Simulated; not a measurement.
A set of 12 reactions (isomerisation), with CCSD(T)/CBS values in kJ/mol:

```json
{"reaction": "`C=CC1=C(C=C)CC1` → `Cc1ccc(C)cc1`", "ΔE": "-241.9"}
{"reaction": "`C=CC1=C(C=C)CC1` → `Cc1cccc(C)c1`", "ΔE": "-242.5"}
{"reaction": "`C=CC1=C(C=C)CC1` → `C=CC(=C)C(=C)C=C`", "ΔE": "-9.6"}
{"reaction": "`CC1(O)CCCC1` → `OC1CCCCC1`", "ΔE": "-10.2"}
{"reaction": "`C=CC1=C(C=C)CC1` → `Cc1ccccc1C`", "ΔE": "-244.0"}
{"reaction": "`CC1(O)CCCC1` → `CCC(C)C(C)=O`", "ΔE": "7.9"}
{"reaction": "`CC1(O)CCCC1` → `CCCCC(C)=O`", "ΔE": "10.8"}
{"reaction": "`CC1(O)CCCC1` → `C=COCCCC`", "ΔE": "107.5"}
{"reaction": "`CC1(O)CCCC1` → `CCC(=O)C(C)C`", "ΔE": "9.0"}
{"reaction": "`CC1(O)CCCC1` → `CCCC(=O)CC`", "ΔE": "15.3"}
{"reaction": "`CC1(O)CCCC1` → `CCCCCC=O`", "ΔE": "42.6"}
{"reaction": "`CC1(O)CCCC1` → `CC(=O)CC(C)C`", "ΔE": "5.7"}
```

Computed with an electronic-structure code on PBE0-D4/def2-TZVP structures; ΔE is electronic, products minus reactants. CCSD(T)/CBS is the MP2 limit (def2-TZVPP, def2-QZVPP) plus CCSD(T) − MP2 in def2-TZVPP, frozen cores. Functionals use def2-TZVPP. B3LYP here is the variant with VWN-RPA as its local correlation; programs differ in this. One conformer a species, not always the lowest.

(1) Give the mean, mean absolute and largest difference (level minus CCSD(T)/CBS, kJ/mol) for: PBE-D4, r2SCAN-D4, B3LYP-D4, ωB97X-V, PBE, r2SCAN, B3LYP, HF/def2-TZVPP, MP2/def2-TZVPP, CCSD/def2-TZVPP, CCSD(T)/def2-TZVPP, MP2/def2-QZVPP, SCS-MP2/def2-QZVPP, CCSD/CBS(def2). (Best estimate.)

The largest T1 diagnostic in the set is 0.012, for `CCC(C)C(C)=O` (customary mark 0.02).

CCSD(T)/CBS is a level of theory with its own doubt, and the functionals carry their triple-zeta basis error, so these figures describe this set and don't rank the functionals.

## Answers

(1) The program gave:
| level | mean | mean absolute | largest |
| --- | --- | --- | --- |
| PBE-D4 | -4.4 | 9.1 | 19.7 |
| r2SCAN-D4 | -7.6 | 9.6 | 12.4 |
| B3LYP-D4 | -14.1 | 14.1 | -24.7 |
| ωB97X-V | -1.5 | 4.5 | 14.4 |
| PBE | -6.2 | 13.6 | 24.5 |
| r2SCAN | -7.9 | 10.2 | 13.8 |
| B3LYP | -17.1 | 18.4 | -34.7 |
| HF/def2-TZVPP | -18.7 | 19.1 | -35.1 |
| MP2/def2-TZVPP | -1.5 | 10.7 | -24.6 |
| CCSD/def2-TZVPP | -0.5 | 2.2 | -3.9 |
| CCSD(T)/def2-TZVPP | -1.0 | 1.7 | -2.8 |
| MP2/def2-QZVPP | -1.0 | 11.4 | -25.4 |
| SCS-MP2/def2-QZVPP | -2.4 | 3.3 | -5.1 |
| CCSD/CBS(def2) | 0.5 | 1.1 | 2.3 |

Wall times of runs on species here (18 to 19 atoms): PBE-D4/def2-TZVPP single point (14 runs), 2.8 to 14 s each; r2SCAN-D4/def2-TZVPP single point (14 runs), 3.3 to 15 s each; B3LYP-D4/def2-TZVPP single point (14 runs), 2.8 to 12 s each; wB97X-V/def2-TZVPP single point (14 runs), 2.7 to 16 s each; CCSD(T)/def2-TZVPP single point (14 runs), 15 to 41 s each; PBE0-D4/def2-TZVP relaxation (14 runs), 15 to 53 s each. They ran on one NVIDIA H100 GPU, with 2 threads of AMD EPYC 7R13. The hosts and some GPUs were shared, and the program was a development build.
